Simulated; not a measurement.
`N/C=C(\F)[SiH3]` + H₂ → `C=C(F)[SiH3]` + NH₃ at 400 K and 1 bar (hydrogenolysis of a C–N bond).

Isolated molecules relaxed with PBE0-D4/def2-TZVP; ΔE leaves out vibrations. CBS: MP2 limit from def2 TZ/QZ plus the TZ coupled-cluster correction, frozen cores. This one scheme is used for every species. One conformer a species, not always the lowest.

```json
{"species": "`N/C=C(\\F)[SiH3]`", "CCSD(T)/CBS energy (Eh)": "-523.25198", "H − E (kJ/mol)": "235.3", "S (J/(mol·K))": "369.2"}
{"species": "H₂", "CCSD(T)/CBS energy (Eh)": "-1.17544", "H − E (kJ/mol)": "38.0", "S (J/(mol·K))": "139.0"}
{"species": "`C=C(F)[SiH3]`", "CCSD(T)/CBS energy (Eh)": "-467.94240", "H − E (kJ/mol)": "182.2", "S (J/(mol·K))": "335.1"}
{"species": "NH₃", "CCSD(T)/CBS energy (Eh)": "-56.50880", "H − E (kJ/mol)": "104.2", "S (J/(mol·K))": "203.1"}
```

H − E and S are ideal-gas, rigid-rotor, harmonic terms from PBE0-D4/def2-TZVP, for one conformer and one mirror image of each species. For small species the MP2-based limit differs from directly extrapolated CCSD(T) by up to some mEh (0.8 for H₂); such offsets cancel only in part. 1 Eh = 2625.50 kJ/mol, R = 8.31446 J/(mol·K).

Question: By hand: ΔE, ΔH, ΔS and ΔG.

Answer: ΔE = (-467.94240) + (-56.50880) − (-523.25198) − (-1.17544) = -0.02378 Eh = -62.4 kJ/mol. Δ(H − E) = 182.2 + 104.2 − 235.3 − 38.0 = 13.1, so ΔH = -49.3 kJ/mol. ΔS = 335.1 + 203.1 − 369.2 − 139.0 = 30.0 J/(mol·K). ΔG = -49.3 − 400 × (30.0)/1000 = -61.3 kJ/mol.

Question: By hand: the equilibrium constant, and the temperature at which ΔG would vanish if ΔH and ΔS stayed fixed.

Answer: log₁₀ K = −ΔG/(RT ln 10) = 8.0. ΔH and −TΔS have one sign here, so there is no such temperature.

ΔH outweighs TΔS. A doubt of 5 kJ/mol in ΔE shifts log₁₀ K by 0.7 here. Other conformers and mirror images would add mixing entropy, several J/(mol·K) or more a flexible species. These are equilibria of isolated gas molecules and say nothing of rates. Largest T1 diagnostic: 0.013 (customary marks: 0.02 for closed shells, 0.045 for open ones).

Wall times of runs on species here (2 to 11 atoms): PBE0-D4/def2-TZVP relaxation (4 runs), 0.15 to 32 s each; PBE0-D4/def2-TZVP vibrational analysis (4 runs), 0.15 s to 1.9 min each. They ran on 2 to 4 threads of AMD EPYC 7R13 or Arm Neoverse V2 (where recorded). Some hosts were shared, and the program was a development build.
